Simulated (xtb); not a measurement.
xtb input (GFN2-xTB):

```bash
xtb mol.xyz --gfn 2 --sp --chrg -1 --uhf 1
```
mol.xyz:
```
3

Zn     0.29259555    -0.11009068    -0.18130292
F     -0.68410736     1.40534720    -0.75680500
F     -0.29121115    -1.03837828     1.36114807
```

End of the output:

```
         :::::::::::::::::::::::::::::::::::::::::::::::::::::
         ::                     SUMMARY                     ::
         :::::::::::::::::::::::::::::::::::::::::::::::::::::
         :: total energy             -10.290742121078 Eh    ::
         :: gradient norm              0.039776269050 Eh/a0 ::
         :: HOMO-LUMO gap              6.407510400718 eV    ::
         ::.................................................::
         :: SCC energy               -10.291777381100 Eh    ::
         :: -> isotropic ES            0.233300048991 Eh    ::
         :: -> anisotropic ES         -0.000467414212 Eh    ::
         :: -> anisotropic XC         -0.001263061592 Eh    ::
         :: -> dispersion             -0.000852455205 Eh    ::
         :: repulsion energy           0.001035260022 Eh    ::
         :: add. restraining           0.000000000000 Eh    ::
         :: total charge              -1.000000000000 e     ::
         :::::::::::::::::::::::::::::::::::::::::::::::::::::

           -------------------------------------------------
          |                Property Printout                |
           -------------------------------------------------

    * Orbital Energies and Occupations

         #    Occupation            Energy/Eh            Energy/eV
      -------------------------------------------------------------
         1        2.0000           -0.4987584             -13.5719
         2        2.0000           -0.4927819             -13.4093
         3        2.0000           -0.2347285              -6.3873
         4        2.0000           -0.2079263              -5.6580
         5        2.0000           -0.2050222              -5.5789
         6        2.0000           -0.2041593              -5.5555
         7        2.0000           -0.2006994              -5.4613
         8        2.0000           -0.1987765              -5.4090
         9        1.0000           -0.0776569              -2.1132 (HOMO)
        10                          0.1578148               4.2944 (LUMO)
        11                          0.3522824               9.5861
        12                          0.5697354              15.5033
      -------------------------------------------------------------
                  HL-Gap            0.2354717 Eh            6.4075 eV
             Fermi-level           -0.0490689 Eh           -1.3352 eV

     #   Z          covCN         q      C6AA      α(0)
     1  30 Zn       1.315     0.156   123.504    21.710
     2   9 F        0.658    -0.578    16.012     4.723
     3   9 F        0.658    -0.578    16.012     4.723

 Mol. C6AA /au·bohr⁶  :        348.516559
Note: The following floating-point exceptions are signalling: IEEE_DENORMAL
normal termination of xtb
 Mol. C8AA /au·bohr⁸  :      16605.627477
 Mol. α(0) /au        :         31.155926

Wiberg/Mayer (AO) data.
largest (>0.10) Wiberg bond orders for each atom

 ---------------------------------------------------------------------------
     #   Z sym  total        # sym  WBO       # sym  WBO       # sym  WBO
 ---------------------------------------------------------------------------
     1  30 Zn   1.358 --     2 F    0.679     3 F    0.679
     2   9 F    0.732 --     1 Zn   0.679
     3   9 F    0.732 --     1 Zn   0.679
 ---------------------------------------------------------------------------

Topologies differ in total number of bonds
Writing topology from bond orders to xtbtopo.mol

molecular dipole:
                 x           y           z       tot (Debye)
 q only:        1.152      -0.433      -0.714
   full:        0.863      -0.325      -0.535       2.710
molecular quadrupole (traceless):
                xx          xy          yy          xz          yz          zz
 q only:        4.550       2.014      -3.256      -0.420       7.688      -1.294
  q+dip:        4.604       2.454      -3.284      -0.023       8.198      -1.320
   full:        4.866       3.236      -3.454       0.597       9.310      -1.412

           -------------------------------------------------
          | TOTAL ENERGY              -10.290742121078 Eh   |
          | GRADIENT NORM               0.039776269050 Eh/α |
          | HOMO-LUMO GAP               6.407510400718 eV   |
           -------------------------------------------------

------------------------------------------------------------------------
------------------------------------------------------------------------
 total:
 SCF:
```
